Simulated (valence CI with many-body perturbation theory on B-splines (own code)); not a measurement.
# Forbidden lines of Rg LXXIII

Level of theory: relativistic CI+MBPT: three valence electrons over a frozen Dirac-Fock core [Kr], a basis of 9 s, 9 p, 10 d, 8 f, 5 g, 3 h, 1 i functions for each j, with the one-electron correlation potential Σ1, the two-electron term Σ2, the three-electron term Σ3, Breit, model QED; selected CI, second order for the rest (own B-spline code, finite nucleus).

No measured spectrum was set against this ion. As an estimate, large intervals hold to a few tenths of a per cent, small ones and those within an open d or f shell to about a per cent. The list stops below the first excitations out of the core. Only levels of the ground parity were solved; by the run's estimate the other parity begins above the list, which can be wrong where configurations are misplaced. The start configuration was taken from a lighter ion of the sequence.

Lines 1 to 9 of 9 in falling wavelength, among levels below 1995800 cm⁻¹, chosen from the decays that carry over 1 % of a level's rate. Wavelengths and rates use the calculated energies. Electric multipoles are in the length gauge, E1 and E2 with the static RPA response of the core. S is in atomic units (e²a₀⁴ for E2 and M2, e²a₀⁶ for E3), for M1 in squared Bohr magnetons. Weak lines are less certain than strong ones. Lines between different terms over intervals too small for the method are left out, as are lines whose strength nearly cancels. The highest levels of a list are the least certain.

Levels are named by their leading jj configuration (3d3/2^4 stands for four electrons in 3d with j = 3/2), which in mixed levels can hold well under half, so a name can repeat and another be missing. Letters in brackets count levels of one name in rising energy.

| λ vac (nm) | Upper | Lower | Type | A (s⁻¹) | S (a.u.) |
| --- | --- | --- | --- | --- | --- |
| 178.2 | (4d3/2^2 4d5/2) J=9/2 | (4d3/2^2 4d5/2) J=5/2 [a] | E2 | 1.80e-04 | 2.89e-05 |
| 163.9 | (4d3/2^2 4d5/2) J=7/2 | (4d3/2^2 4d5/2) J=5/2 [a] | M1 | 2.00e+03 | 2.61e+00 |
| 8.432 | (4d3/2^2 4d5/2) J=5/2 [a] | (4d3/2^3) J=3/2 | M1 | 3.44e+07 | 4.59e+00 |
| 8.229 | (4d3/2^2 4d5/2) J=3/2 | (4d3/2^3) J=3/2 | M1 | 2.66e+07 | 2.19e+00 |
| 8.019 | (4d3/2^2 4d5/2) J=7/2 | (4d3/2^3) J=3/2 | E2 | 6.79e+04 | 1.61e-03 |
| 8.018 | (4d3/2^2 4d5/2) J=1/2 | (4d3/2^3) J=3/2 | M1 | 9.68e+06 | 3.70e-01 |
| 8.018 | (4d3/2^2 4d5/2) J=1/2 | (4d3/2^3) J=3/2 | E2 | 1.56e+05 | 9.25e-04 |
| 7.220 | (4d3/2^2 4d5/2) J=5/2 [b] | (4d3/2^3) J=3/2 | M1 | 1.87e+06 | 1.56e-01 |
| 7.220 | (4d3/2^2 4d5/2) J=5/2 [b] | (4d3/2^3) J=3/2 | E2 | 5.92e+04 | 6.23e-04 |

Cost: the calculation behind this took 54 s of wall time on one thread of Arm Neoverse V1. The host was shared, so the time is rough.
